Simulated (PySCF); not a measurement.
Work out the structure from these simulated measurements.

Formula: C6H9NSi.

- Polarisability: 106.1 au [CAM-B3LYP/def2-SVPD]
- Rotational structure: rotational constants A, B, C: 3.327, 0.694, 0.617 GHz [GFN2-xTB]
- Dipole: 2.21 D [CAM-B3LYP/def2-SVPD]
- UV, strongest line: among the 8 lowest singlet transitions: S3 at 5.93 eV (209 nm, f = 0.213) [TDDFT CAM-B3LYP/def2-SVPD]
- 1H NMR: chemical shifts (computed TMS as zero) by class: 11.22 (1 H), 6.99 (1 H), 6.05 (1 H), 5.85 (1 H), 4.25 (3 H), 3.46 (2 H) ppm [GIAO PBE0/pcSseg-1]
- 13C NMR: chemical shifts (computed TMS as zero) by class: 173.4 (1 C), 139.5 (1 C), 127.7 (1 C), 115.3 (1 C), 83.0 (1 C), 35.7 (1 C) ppm [GIAO PBE0/pcSseg-1]
- UV, first state: lowest singlet excitation: 4.62 eV (268 nm, f = 0.006) [TDDFT CAM-B3LYP/def2-SVPD]
- Triplet: lowest triplet excitation (Tamm–Dancoff): 3.54 eV [TDA CAM-B3LYP/def2-SVPD]

Gas-phase values; electronic properties from PySCF, density fitting. Levels stand in brackets. The structure is a single GFN2-xTB conformer in the gas phase; no vibrational or solvent corrections. NMR values are class means; diastereotopic atoms form classes of their own.

Q: Propose a structure and show how it fits.

A: Numbering: `[H]/[N:4]=[C:3](\[CH:2]=[CH2:1])[CH2:5][C:6]#[C:7][SiH3:8]`. Its formula, C6H9NSi, gives 4 degrees of unsaturation: 0 rings and 4 π bonds in the structure found. 6 carbons fall into 6 classes; from least to most shielded: imine carbon [C3] (173.4 ppm), alkene CH carbon [C2] (139.5 ppm), terminal =CH2 carbon [C1] (127.7 ppm), alkyne carbon [C6] (115.3 ppm), alkyne carbon [C7] (83.0 ppm), propargylic carbon [C5] (35.7 ppm). Hydrogen classes from least to most shielded: 1 H on an imine nitrogen, N4 (11.22 ppm), 1 H on an alkene CH carbon, C2 (6.99 ppm), 1 H on a terminal =CH2 carbon, C1 (6.05 ppm), 1 H on a terminal =CH2 carbon, C1 (5.85 ppm), 3 H on an SiH3 silicon, Si8 (4.25 ppm), 2 H on a propargylic carbon, C5 (3.46 ppm). S1 is mainly HOMO→LUMO (weight 0.71); the largest Löwdin shares of the orbital it empties are 0.34 on the imine nitrogen, 0.18 on an alkyne carbon, 0.15 on an alkyne carbon and 0.08 on the imine carbon, of the orbital it fills 0.24 on the terminal =CH2 carbon, 0.18 on the alkene CH carbon, 0.18 on the imine carbon and 0.18 on the imine nitrogen. The optimised geometry has point group C1 and is an asymmetric top. Structure: `C(#C[SiH3])C/C(=N/[H])C=C`. Computed isomers that give other values at the same levels: `C=C[SiH2]n1cccc1` (13C chemical shifts (computed TMS as zero) by class: 143.7 (1 C), 142.6 (1 C), 127.7 (2 C), 117.9 (2 C) ppm); `C1=C[SiH2]N(C2=CC2)C1` (13C chemical shifts (computed TMS as zero) by class: 157.1 (1 C), 129.5 (1 C), 128.9 (1 C), 67.9 (1 C), 63.8 (1 C), 12.0 (1 C) ppm); `[SiH3]Nc1ccccc1` (13C chemical shifts (computed TMS as zero) by class: 152.1 (1 C), 135.1 (2 C), 122.6 (1 C), 118.1 (2 C) ppm). The assignments are read from this structure; whether some other isomer fits the data as well wasn't checked.

Conformer computed: `[H]/[N:4]=[C:3](\[CH:2]=[CH2:1])[CH2:5][C:6]#[C:7][SiH3:8]`: C1–C2–C3–N4 -19°, C2–C3–C5–C6 60°.

Wall times with 17 atoms in the input: PBE0/pcSseg-1 NMR shielding (4 runs), 14 to 47 s each; TDDFT CAM-B3LYP/def2-SVPD, 66 s. They ran on one thread of Arm Neoverse V1 (where recorded). Each time covers all that its run computed. Some hosts were shared with other jobs.
